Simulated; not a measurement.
Values are calculated unless marked as measured or tabulated.
Neutral bohrium, 107 electrons, occupied as [Rn] 5f14 6d5 7s2 (the NIST ground configuration). Code: a radial shooting solver on a logarithmic mesh with Libxc functionals. Model: scalar-relativistic Kohn-Sham, SCAN, spin-polarised, spherical densities, finite nucleus; open shells are filled with parallel spins first (spin-orbit coupling, left out, can overturn this in heavy ions); meta-GGA in the generalised Kohn-Sham scheme; Fermi nuclear charge, rms radius 5.97 fm (estimated from 0.836 A^(1/3) + 0.57 fm).

Normalised radial functions P(r) = r R(r), r in bohr:

```
   r/bohr * 6p up (the largest magnitude, 1.01, reaches the edge; | marks zero)
0.0007524                             *
 0.001036                             *
 0.001416                             *
 0.001949                             *
 0.002685                             |*
 0.003668                             |*
 0.005051                             |*
   0.0069                             | *
 0.009502                             |  *
  0.01298                             |   *
  0.01788                             |    *
  0.02442                             |    *
  0.03363                             |   *
  0.04632                             |*
  0.06328                         *   |
  0.08714                      *      |
    0.119                         *   |
   0.1639                             |     *
    0.224                             |         *
   0.3084                             *
   0.4214                *            |
   0.5803                    *        |
   0.7991                             |            *
    1.092                             |                          *
    1.503                             |                       *
    2.054                             |           *
    2.829                             |   *
    3.864                             |*
    5.322                             *
     7.27                             *
    10.01                             *
```

6p up: eigenvalue -44.394 eV, 4 radial nodes at r = 0.0484, 0.137, 0.308, 0.671 bohr, <r> = 1.34 bohr, 90 % of the charge inside 1.93 bohr.

The run behind this took 0.8 s of wall time on one thread (processor not recorded).
